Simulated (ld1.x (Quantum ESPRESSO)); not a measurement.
LDA (PZ) ultrasoft dataset for Fr, scalar-relativistic all-electron reference.

```
Element                 : francium (Fr)
Generator               : ld1.x (Quantum ESPRESSO) 7.5
Type                    : ultrasoft
Functional              : LDA (PZ)
Relativity              : scalar-relativistic
Frozen core             : [Xe] 4f14 5d10 6s2
Valence charge          : 7
Reference configuration : 6p6 6d1 7s0 7p0
Partial waves           : 7s (bound, empty): rcut 4.25, rcutus 4.60 bohr; 7s channel at 4.45 Ry: rcut 4.25, rcutus 4.60 bohr; 6p (bound): rcut 3.05, rcutus 4.20 bohr; 7p (bound, empty): rcut 3.05, rcutus 4.20 bohr; 6d (bound): rcut 3.45, rcutus 4.75 bohr; 6d channel at 0.79 Ry: rcut 3.45, rcutus 4.75 bohr
Local potential         : all-electron potential smoothed inside 4.55 bohr (lloc = -1)
Core correction         : none
Augmentation charge     : PSQ, inside the norm-conserving radii
```

What the tests gave:

```
Cutoffs needed                            : 6 Ry and 6 Ry (the cutoffs (Ry, on a coarse ladder) from which the occupation-weighted sum of valence levels, in a spherical-Bessel basis at the reference potential, stays within 10 and 1 mRy of its value at 400 Ry)
Ghost test                                : no extra level below or beside the all-electron valence levels (s, p, d, f tested) (spherical-Bessel basis up to 400 Ry, 20 bohr box)
Configuration tests                       : test run stopped at test 1 of 8 (negative rho)
Lowest eigenvalue of the overlap operator : 0.02 (p channel)
Density cutoff estimated by the generator : 37 Ry
```

Generation and tests took about 2.9 s on one core of a shared server CPU.
